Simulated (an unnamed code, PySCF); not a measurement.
Gas-phase reaction 5 R1 → P1, each structure at its B3LYP-D3(BJ)/def2-SVP stationary point, reached from a drawn start (curvature not checked).
R1: NH3 (SMILES N), charge 0, multiplicity 1.
P1, H15N5 (SMILES N.N.N.N.N) (charge 0, multiplicity 1, Z-matrix in Å and degrees):
```
N
H 1 1.0211
H 1 1.0223 2 106.71
H 1 1.0233 2 106.89 3 111.37
N 4 2.4640 1 158.45 2 -141.33
H 5 1.0221 4 96.83 1 174.18
H 5 1.0224 6 105.36 4 -172.90
H 5 1.0374 6 106.61 7 -112.46
N 8 1.9918 5 165.85 6 -120.24
H 9 1.0215 8 129.05 5 -161.07
H 9 1.0218 10 106.12 8 131.75
H 9 1.0357 10 107.40 11 112.25
N 12 2.0340 9 168.47 10 146.93
H 13 1.0224 12 130.69 9 127.91
H 13 1.0225 14 105.28 3 -174.84
H 13 1.0404 14 106.17 15 -112.29
N 16 1.9605 13 165.51 14 -105.29
H 17 1.0208 16 134.62 13 177.92
H 17 1.0243 18 107.21 16 123.42
H 17 1.0312 18 107.67 19 111.30
```

P less R. No zero-point or thermal terms. One arrangement of each flexible species, with no search for the lowest. No counterpoise correction.

Frozen-core correlation throughout.

Codes used: unnamed code (Gaussian orbitals); PySCF for M06-2X and the D3/D4 terms. No computed number here is a measurement.

```json
[
 {"level": "BLYP/def2-TZVPPD", "reaction energy (kcal/mol)": "-10.90"},
 {"level": "r2SCAN-D3(BJ)/def2-TZVPPD", "reaction energy (kcal/mol)": "-21.93"},
 {"level": "PBE0/def2-TZVPPD", "reaction energy (kcal/mol)": "-17.71"},
 {"level": "M06-2X/def2-TZVPPD", "reaction energy (kcal/mol)": "-20.86"},
 {"level": "wB97X-V/def2-TZVPPD", "reaction energy (kcal/mol)": "-19.79"},
 {"level": "wB97M-V/def2-TZVPPD", "reaction energy (kcal/mol)": "-19.97"},
 {"level": "MP2/aug-cc-pVDZ", "reaction energy (kcal/mol)": "-22.83"},
 {"level": "SCS-MP2/aug-cc-pVTZ", "reaction energy (kcal/mol)": "-17.09"},
 {"level": "CCSD/aug-cc-pVDZ", "reaction energy (kcal/mol)": "?"}
]
```

### Question
What belongs in the gaps?

### Answer

- CCSD/aug-cc-pVDZ, reaction energy (kcal/mol): -19.63

The unnamed code is a quantum-chemistry and plane-wave program.
